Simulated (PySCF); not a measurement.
## Computed vibrations of Ra(SH)2

Ra(SH)2 (singlet). PySCF 2.14.0, RKS BP86, Ra CRENBL with ECP78, S def2-SVP, H def2-SVP; non-relativistic Hamiltonian with scalar-relativistic core potentials where named; density fitting; no spin-orbit coupling. Central differences of gradients.

```xyz
5

Ra    0.0000    0.0000    0.0000
S     0.0000   -0.0155    3.0340
H     0.0000    1.3050    3.3749
S     0.0000    0.0155   -3.0340
H     0.0000   -1.3050   -3.3749
```

Run from Python with OMP_NUM_THREADS=2. Where DIIS fails, smearing, a level shift and second-order steps follow.
It took 40 s on 2 threads of Intel(R) Xeon(R) Platinum 8259CL CPU @ 2.50GHz (Skylake/Cascade Lake), with other jobs on the host.

Problem. What are the harmonic wavenumbers and infrared intensities?

Solution. Modes are labelled in C2h; negative numbers are unstable modes, those under 60 cm⁻¹ near the noise; a finer grid moves soft modes by up to 10 cm⁻¹.
```json
{"cm⁻¹": "-144", "km/mol": "–", "symmetry": "au"}
{"cm⁻¹": "-99", "km/mol": "–", "symmetry": "bu"}
{"cm⁻¹": "-52", "km/mol": "–", "symmetry": "au"}
{"cm⁻¹": "98", "km/mol": "42.5", "symmetry": "bu"}
{"cm⁻¹": "183", "km/mol": "0.0", "symmetry": "ag"}
{"cm⁻¹": "222", "km/mol": "74.3", "symmetry": "bu"}
{"cm⁻¹": "227", "km/mol": "0.0", "symmetry": "ag"}
{"cm⁻¹": "2599", "km/mol": "0.0", "symmetry": "ag"}
{"cm⁻¹": "2600", "km/mol": "28.0", "symmetry": "bu"}
```

Problem. Is this a minimum?

Solution. No: 3 unstable; the lowest moves the atoms so:
```
Ra   0.00  0.00  0.00
S   -0.01  0.00  0.00
H    0.71  0.00  0.00
S   -0.01  0.00  0.00
H    0.71  0.00  0.00
```
